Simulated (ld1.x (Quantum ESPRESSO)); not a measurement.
# Pseudopotential generation for holmium: TM, Wu–Cohen, non-relativistic.

The input file (ld1.x (Quantum ESPRESSO) 7.5):

```
&input
   title='Ho', zed=67., rel=0, dft='WC', iswitch=3,
   config='[Xe] 4f11 5d0 6s2 6p0',
   nld=4, rlderiv=4.55, eminld=-3.0, emaxld=5.0, deld=0.02
 /
 &inputp
   pseudotype=2, tm=.true., lloc=1,
   nlcc=.true., rcore=0.60,
   file_pseudopw='Ho.UPF', file_wfcaegen='ae.wfc', file_wfcncgen='nc.wfc', file_beta='beta', file_chi='chi'
 /
4
6S  1  0   2.00   0.00  3.35  3.35  0.0
5D  3  2   0.00   0.00  2.50  2.50  0.0
4F  4  3  11.00   0.00  0.95  0.95  0.0
6P  2  1   0.00   0.00  4.20  4.20  0.0
 &test
   configts(1)='4f11 5d0 6s2 6p0'
 /
```

Command:

```bash
ld1.x < Ho.in > Ho.out
```

Resulting log (shortened: banner, matrices, multipoles, cross overlaps and the repeated all-electron block are left out):

```
[... start of the log left out ...]
     s(5P/5P) =  1.000000  <r> =   1.5716  <r2> =    2.8170  r(max) =   1.3435
     s(4D/4D) =  1.000000  <r> =   0.5983  <r2> =    0.4153  r(max) =   0.5261
     s(4F/4F) =  1.000000  <r> =   0.8061  <r2> =    0.8760  r(max) =   0.5131
     s(5D/5D) =  1.000000  <r> =   3.1714  <r2> =   12.8326  r(max) =   2.0043
     s(6S/6S) =  1.000000  <r> =   4.3386  <r2> =   21.3665  r(max) =   3.6981
     s(6P/6P) =  1.000000  <r> =   5.8053  <r2> =   38.8344  r(max) =   4.8081

     ------------------------ End of All-electron run ------------------------

     --------------------- Generating NC pseudopotential ---------------------

      Generating local pot.: lloc=1, matching radius rcloc =   4.2000

      Computing core charge for nlcc:

       r > 0.60 : true rho core
       r < 0.60 : rho core = a sin(br)/r    a=  91.57  b=   4.01

      Integrated core pseudo-charge :  29.37

      Wfc   6S  rcut= 3.388  Using Troullier-Martins method

      Wfc   5D  rcut= 2.510  Using Troullier-Martins method

      Wfc   4F  rcut= 0.947  Using Troullier-Martins method

     ------------------- End of pseudopotential generation -------------------

     Computing logarithmic derivative in   4.54522

 %%%%%%%%%%%%%%%%%%%%%%%%%%%%%%%%%%%%%%%%%%%%%%%%%%%%%%%%%%%%%%%%%%%%%%%%%%%%%%
     Error in routine run_pseudo (1):
     Errors in PS-KS equation
 %%%%%%%%%%%%%%%%%%%%%%%%%%%%%%%%%%%%%%%%%%%%%%%%%%%%%%%%%%%%%%%%%%%%%%%%%%%%%%

     stopping ...
```

The run stopped because the pseudo-atom solver did not find the valence states with the expected number of nodes, which is the usual sign of a ghost state.

The run took about 0.37 s on one core of a shared server CPU.
